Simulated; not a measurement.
The numbers below are computed, except where a source is named.
All-electron atom: the hassium ion Hs6+ in [Rn] 5f14 6d2. Level of theory: Dirac Kohn-Sham, PBE, spin-unpolarised, spherical densities, finite nucleus; open shells are shared between the two j in proportion to 2j + 1; Fermi nuclear charge, rms radius 5.97 fm (estimated from 0.836 A^(1/3) + 0.57 fm) (a radial shooting solver on a logarithmic mesh with Libxc functionals). Some entries of the table are withheld. Estimate them.

orbital  occ.  eigenvalue (hartree)  r(max) (bohr)
1s1/2       2             -6377.714            (1)
2s1/2       2             -1275.037        0.03715
2p1/2       2             -1240.170        0.02481
2p3/2       4             -915.6011        0.03611
3s1/2       2                   (2)         0.1064
3p1/2       2             -322.9326        0.09709
3p3/2       4             -245.1252         0.1191
3d3/2       4             -218.6738        0.09031
3d5/2       6             -204.7716        0.09579
4s1/2       2             -96.70561         0.2356
4p1/2       2             -88.56745         0.2300
4p3/2       4             -66.73479         0.2706
4d3/2       4             -54.01735         0.2566
4d5/2       6             -50.35616         0.2673
4f5/2       6             -33.62727         0.2199
4f7/2       8             -32.56732         0.2244
5s1/2       2             -25.94414         0.4721
5p1/2       2             -22.39296            (3)
5p3/2       4             -16.34362            (4)
5d3/2       4             -11.16145         0.5784
5d5/2       6             -10.28780         0.6012
6s1/2       2              -6.45304         0.9543
6p1/2       2              -5.24262          1.010
5f5/2       6              -4.30536         0.6638
5f7/2       8              -4.13838         0.6773
6p3/2       4              -4.05957          1.201
6d3/2     0.8              -2.62507          1.430
6d5/2     1.2              -2.50902          1.495

Answer. 
(1) 1s1/2 r(max) (bohr): 0.005810
(2) 3s1/2 eigenvalue (hartree): -339.7896
(3) 5p1/2 r(max) (bohr): 0.4779
(4) 5p3/2 r(max) (bohr): 0.5557

The run behind this took 0.15 s of wall time on one thread (processor not recorded).
